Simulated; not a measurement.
Species: Pa63+. Configuration: [Ne] 3s2 3p5 3d10 4s1 (not the ground configuration).

All-electron calculation, Dirac Kohn-Sham, PBE, spin-unpolarised, spherical densities, finite nucleus; open shells fill j = l - 1/2 first; Fermi nuclear charge, rms radius 5.6995 fm. Program: a radial shooting solver on a logarithmic mesh with Libxc functionals.

Energy parts (eV):
part                       energy
total                  -644088.99
kinetic                 799996.36
electron-nucleus      -1532218.97
Hartree                  96612.97
exchange-correlation     -8479.35

Orbitals (lengths in bohr, moments of r in powers of bohr; <r^-3> diverges for s and p1/2):
| orbital | occ. | eigenvalue (eV) | <1/r> | <r^-3> | <r^2> | <r> | small-component weight |
|---|---|---|---|---|---|---|---|
| 1s1/2 | 2 | -116754.5 | 120.1 | - | 0.0002701 | 0.01388 | 1.24e-01 |
| 2s1/2 | 2 | -24954.74 | 30.40 | - | 0.003963 | 0.05733 | 2.93e-02 |
| 2p1/2 | 2 | -24248.23 | 30.37 | - | 0.002731 | 0.04644 | 2.95e-02 |
| 2p3/2 | 4 | -20595.84 | 22.58 | 34240 | 0.003881 | 0.05645 | 2.51e-02 |
| 3s1/2 | 2 | -9019.562 | 11.36 | - | 0.02458 | 0.1462 | 1.05e-02 |
| 3p1/2 | 2 | -8707.117 | 11.27 | - | 0.02197 | 0.1370 | 1.05e-02 |
| 3p3/2 | 3 | -7821.429 | 9.211 | 9000 | 0.02736 | 0.1536 | 9.25e-03 |
| 3d3/2 | 4 | -7339.711 | 9.082 | 1608 | 0.02030 | 0.1320 | 9.06e-03 |
| 3d5/2 | 6 | -7154.551 | 8.661 | 1247 | 0.02171 | 0.1369 | 8.75e-03 |
| 4s1/2 | 1 | -4531.998 | 5.596 | - | 0.09260 | 0.2864 | 4.97e-03 |

The highest occupied level is 4s1/2 at -4532.0 eV. The density falls to 0.001 e/bohr^3 at r = 0.68 bohr. Summed over all electrons, <r^2> = 0.5087 bohr^2, which gives a Langevin (diamagnetic) susceptibility term of -0.403 x 10^-6 cm^3/mol.

The run behind this took 0.06 s of wall time on one thread (processor not recorded).
